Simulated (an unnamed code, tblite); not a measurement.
Cost and result up the ladder for W(NH)2(OMe)2 (C₂H₈N₂O₂W) (15 atoms). Total charge 0; singlet. Geometry: PBE-D4/def2-SVP.

```xyz
15

W    -0.056   -0.016   -0.228
N     0.511    0.780   -1.706
H     0.559    1.004   -2.702
N    -1.320   -1.182   -0.653
H    -1.945   -1.700   -1.275
O    -0.792    1.286    0.949
C    -1.892    2.158    1.022
H    -2.853    1.609    0.899
H    -1.833    2.947    0.238
H    -1.897    2.654    2.016
O     1.401   -0.936    0.581
C     2.332   -1.942    0.272
H     1.824   -2.909    0.054
H     3.008   -2.092    1.142
H     2.953   -1.662   -0.609
```

The unnamed code on 4 threads of Arm Neoverse V2 on a shared host; xTB runs through tblite. Times are rough, summed over both states, and most runs start from the orbitals of an earlier one. PBE0-D4/def2-TZVP serves as the yardstick here, not as an exact answer. The other state is a triplet.

In the def2 sets W takes a core potential; there is no spin–orbit coupling. The xTB rows come from tblite.

xTB has no spin-polarisation term.

```
              level  functions  wall time  vertical triplet (eV)  difference from PBE0-D4/def2-TZVP (eV)
           GFN2-xTB         41          –                   3.50                                   -0.41
           GFN1-xTB         49          –                   4.32                                    0.41
   PBE-D4/def2-TZVP        274       10 s                   3.97                                    0.06
r2SCAN-D4/def2-TZVP        274       22 s                   3.95                                    0.04
  PBE0-D4/def2-TZVP        274       22 s                   3.91                                    0.00
```
